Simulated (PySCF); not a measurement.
C4H9B.
Numbering: `[CH2:1]=[CH:2][B:3]([CH3:4])[CH3:5]` (hydrogens: H6, H7 on C1; H8 on C2; H9, H10, H11 on C4; H12, H13, H14 on C5)

Method: PBE0-D3(BJ)/def2-TZVP geometry optimisation, gas phase (PySCF 2.14.0); density fitting, grid level 2; the optimiser is geomeTRIC in internal coordinates, started from a GFN2-xTB structure.

Step 0: E = -4966.5343 eV
```
atom  x, y, z in Å  |  force x, y, z in eV/Å
C1      1.8981   -0.9302   -0.7218   -0.056   0.039   0.000
C2      1.1199   -0.5984    0.3058   -0.067   0.118   0.164
B3     -0.2518    0.1294    0.1965   -0.239   0.093  -0.042
C4     -0.6699    0.9059   -1.1118    0.252  -0.043   0.305
C5     -1.2330    0.0725    1.4315    0.087  -0.150  -0.402
H6      2.8260   -1.4706   -0.6052    0.173  -0.141   0.065
H7      1.6266   -0.6868   -1.7366   -0.093   0.115  -0.282
H8      1.4612   -0.8995    1.2924    0.044  -0.090   0.147
H9      0.1704    1.2981   -1.6794    0.150   0.018  -0.122
H10    -1.3578    1.7258   -0.9165   -0.151   0.085   0.077
H11    -1.1987    0.2158   -1.7711   -0.146  -0.177  -0.119
H12    -1.1984   -0.8783    1.9605    0.079  -0.147   0.117
H13    -0.9238    0.8306    2.1530    0.120   0.192   0.152
H14    -2.2694    0.2852    1.1805   -0.153   0.088  -0.062
```

Problem. Estimate the geometry and energy of step 1. (The exact step hangs on the optimiser's Hessian estimate; all steps are aligned on step 0, rigid shifts and turns removed.)

Solution. E = -4966.5577 eV, largest force 0.076 eV/Å
```
atom  x, y, z in Å  |  force x, y, z in eV/Å
C1      1.9200   -0.8555   -0.7077    0.037  -0.003  -0.003
C2      1.1037   -0.6314    0.3240   -0.049  -0.035  -0.045
B3     -0.2589    0.1155    0.1963    0.011  -0.017   0.029
C4     -0.6745    0.8501   -1.1260    0.011   0.053  -0.032
C5     -1.2283    0.0991    1.4285   -0.057   0.010   0.020
H6      2.8287   -1.4453   -0.6189    0.004   0.019   0.001
H7      1.7036   -0.4637   -1.6979   -0.008  -0.004   0.015
H8      1.3853   -1.0708    1.2818   -0.001   0.016   0.002
H9      0.1570    1.1854   -1.7494   -0.001  -0.011  -0.018
H10    -1.3318    1.7027   -0.9329    0.007  -0.002   0.005
H11    -1.2679    0.1551   -1.7383    0.013  -0.009   0.058
H12    -1.2399   -0.8621    1.9514    0.019   0.003   0.005
H13    -0.8427    0.8242    2.1621    0.017  -0.015  -0.033
H14    -2.2551    0.3961    1.2048   -0.002  -0.005  -0.005
```

The energy changes by -0.0234 eV. The first-order estimate −F·Δx gives -0.0345 eV and the mean of the old and new forces, exact on a quadratic surface, -0.0173 eV. The step makes an angle of 85° with the force vector and moves no atom by more than 0.239 Å.

The cost below is that of the whole optimisation. On one thread of an AMD EPYC 9R45 (shared host), this took 60 s wall and 0.86 GiB of memory at its peak.
